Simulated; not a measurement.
All-electron atom: the zinc ion Zn4+ in [Ar] 3d(up 4, down 4) (spins set by hand, not the high-spin state).

All-electron calculation, non-relativistic Kohn-Sham, BLYP, spin-polarised, spherical densities, point nucleus. Program: a radial shooting solver on a logarithmic mesh with Libxc functionals.

Energy parts (eV):
part                       energy
total                  -48292.973
kinetic                 48263.726
electron-nucleus      -113917.972
Hartree                 19244.487
exchange-correlation    -1883.215

Orbitals (lengths in bohr, moments of r in powers of bohr):
orbital,occ.,eigenvalue (eV),<r>,<r^4>
1s,2,-9475.410,0.05111,0.00003118
2s,2,-1200.732,0.2298,0.006696
2p,6,-1066.572,0.1997,0.004793
3s,2,-190.1724,0.6819,0.4598
3p,6,-147.2355,0.7011,0.5709
3d,8,-73.7506,0.7716,1.235

The highest occupied level is 3d at -73.751 eV. Summed over all electrons, <r^2> = 10.92 bohr^2, which gives a Langevin (diamagnetic) susceptibility term of -8.65 x 10^-6 cm^3/mol.

The calculation behind this needed 0.1 s of wall time on one thread (processor not recorded).
